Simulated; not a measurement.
Species: Np2+. Configuration: [Rn] 5f5.

Calculated with a radial shooting solver on a logarithmic mesh with Libxc functionals: scalar-relativistic Kohn-Sham, LDA (Slater exchange, VWN5 correlation), spin-polarised, spherical densities, finite nucleus; open shells are filled with parallel spins first (spin-orbit coupling, left out, can overturn this in heavy ions); Fermi nuclear charge, rms radius 5.7436 fm.

Energy parts (hartree):
total: -28733.6143
kinetic: 33887.0185
electron-nucleus: -72805.3691
Hartree: 10651.6716
exchange-correlation: -466.9353

Orbitals (lengths in bohr, moments of r in powers of bohr; r(max) is where P^2 peaks; r(90%) holds 90 % of the orbital's charge):
| orbital | occ. | eigenvalue (hartree) | r(max) | <r> | r(90%) | <r^2> |
|---|---|---|---|---|---|---|
| 1s up | 1 | -4371.190 | 0.007980 | 0.01345 | 0.0249 | 0.0002543 |
| 1s down | 1 | -4371.190 | 0.007980 | 0.01345 | 0.0249 | 0.0002543 |
| 2s up | 1 | -821.1410 | 0.04755 | 0.05643 | 0.0882 | 0.003793 |
| 2s down | 1 | -821.1403 | 0.04755 | 0.05643 | 0.0882 | 0.003793 |
| 2p up | 3 | -680.5002 | 0.04072 | 0.05270 | 0.0862 | 0.003406 |
| 2p down | 3 | -680.4996 | 0.04072 | 0.05270 | 0.0862 | 0.003406 |
| 3s up | 1 | -208.3363 | 0.1347 | 0.1456 | 0.214 | 0.02429 |
| 3s down | 1 | -208.3207 | 0.1346 | 0.1456 | 0.214 | 0.02429 |
| 3p up | 3 | -169.3795 | 0.1376 | 0.1500 | 0.224 | 0.02613 |
| 3p down | 3 | -169.3634 | 0.1376 | 0.1500 | 0.224 | 0.02613 |
| 3d up | 5 | -135.9604 | 0.1125 | 0.1365 | 0.211 | 0.02177 |
| 3d down | 5 | -135.9475 | 0.1125 | 0.1365 | 0.211 | 0.02177 |
| 4s up | 1 | -53.66561 | 0.2996 | 0.3150 | 0.450 | 0.1119 |
| 4s down | 1 | -53.65387 | 0.2996 | 0.3150 | 0.450 | 0.1119 |
| 4p up | 3 | -40.93498 | 0.3206 | 0.3397 | 0.490 | 0.1310 |
| 4p down | 3 | -40.92415 | 0.3207 | 0.3397 | 0.490 | 0.1309 |
| 4d up | 5 | -28.27014 | 0.3236 | 0.3522 | 0.521 | 0.1427 |
| 4d down | 5 | -28.25831 | 0.3236 | 0.3522 | 0.521 | 0.1426 |
| 4f up | 7 | -14.90795 | 0.2801 | 0.3475 | 0.538 | 0.1412 |
| 4f down | 7 | -14.89128 | 0.2801 | 0.3474 | 0.537 | 0.1411 |
| 5s up | 1 | -12.29658 | 0.6206 | 0.6534 | 0.922 | 0.4772 |
| 5s down | 1 | -12.24206 | 0.6200 | 0.6523 | 0.920 | 0.4756 |
| 5p up | 3 | -8.33169 | 0.6904 | 0.7367 | 1.05 | 0.6092 |
| 5p down | 3 | -8.26169 | 0.6893 | 0.7351 | 1.05 | 0.6065 |
| 5d up | 5 | -4.20815 | 0.7806 | 0.8654 | 1.26 | 0.8509 |
| 5d down | 5 | -4.12207 | 0.7786 | 0.8631 | 1.26 | 0.8467 |
| 5f up | 5 | -0.56656 | 1.034 | 1.437 | 2.35 | 2.564 |
| 5f down | 0 | -0.47954 | 1.033 | 1.494 | 2.50 | 2.828 |
| 6s up | 1 | -2.25706 | 1.322 | 1.446 | 2.06 | 2.335 |
| 6s down | 1 | -2.16537 | 1.325 | 1.455 | 2.07 | 2.367 |
| 6p up | 3 | -1.31973 | 1.588 | 1.790 | 2.58 | 3.602 |
| 6p down | 3 | -1.24683 | 1.599 | 1.815 | 2.63 | 3.709 |

The highest occupied level is 5f up at -15.417 eV. The spin density at the nucleus is -16.29 e/bohr^3 (1s 0.03, 2s -1.82, 3s -8.45, 4s 6.44, 5s -39.84, 6s 27.36). For comparison, the ionisation energy in NIST's Atomic Spectra Database is 19.7 eV (semi-empirical). In exact Kohn-Sham theory the highest level is minus the ionisation energy, but local and semilocal functionals leave it too shallow, through self-interaction and a potential that decays too fast; potentials with the right tail come closer. Spin moment in Bohr magnetons: 5.

Timing: the run behind this took 0.34 s (wall time) on one thread (processor not recorded).
